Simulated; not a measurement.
Species: Ra XVI. Configuration: [Xe] 4f14 5d5.

Method: scalar-relativistic Kohn-Sham, LDA (Slater exchange, Perdew-Wang correlation), spin-unpolarised, spherical densities, point nucleus; computed with a radial shooting solver on a logarithmic mesh with Libxc functionals.

Energy parts (eV):
total: -677297.27
kinetic: 783732.90
electron-nucleus: -1684286.48
Hartree: 234496.69
exchange-correlation: -11240.38

Orbitals (lengths in bohr, moments of r in powers of bohr; <r^-3> diverges for s and p1/2):
\begin{tabular}{lrrrr}
orbital & occ. & eigenvalue (eV) & <r^-3> & <r^2> \\ \hline
1s & 2 & -104448.3 & - & 0.0002961 \\
2s & 2 & -19426.15 & - & 0.004450 \\
2p & 6 & -16411.37 & 39410 & 0.003897 \\
3s & 2 & -5026.125 & - & 0.02852 \\
3p & 6 & -4179.587 & 9399 & 0.03013 \\
3d & 10 & -3395.971 & 1085 & 0.02500 \\
4s & 2 & -1437.505 & - & 0.1331 \\
4p & 6 & -1160.044 & 2421 & 0.1538 \\
4d & 10 & -864.4800 & 252.6 & 0.1687 \\
4f & 14 & -544.8495 & 55.20 & 0.1731 \\
5s & 2 & -502.6954 & - & 0.5655 \\
5p & 6 & -414.9710 & 593.2 & 0.6949 \\
5d & 5 & -316.1082 & 54.71 & 0.8988 \\
6s & 0 & -244.6132 & - & 1.933 \\
6p & 0 & -211.5343 & 204.4 & 2.357 \\
\end{tabular}

The highest occupied level is 5d at -316.11 eV. For comparison, the ionisation energy in NIST's Atomic Spectra Database is 324 eV (theoretical). In exact Kohn-Sham theory the highest level is minus the ionisation energy, but local and semilocal functionals leave it too shallow, through self-interaction and a potential that decays too fast; potentials with the right tail come closer.

Beside tabulated values, note that spin-unpolarised runs miss the spin-polarisation part of the exchange energy of open shells, and scalar-relativistic runs lack spin-orbit coupling.

Time and hardware: the run behind this took 0.14 s of wall time on one thread (processor not recorded).
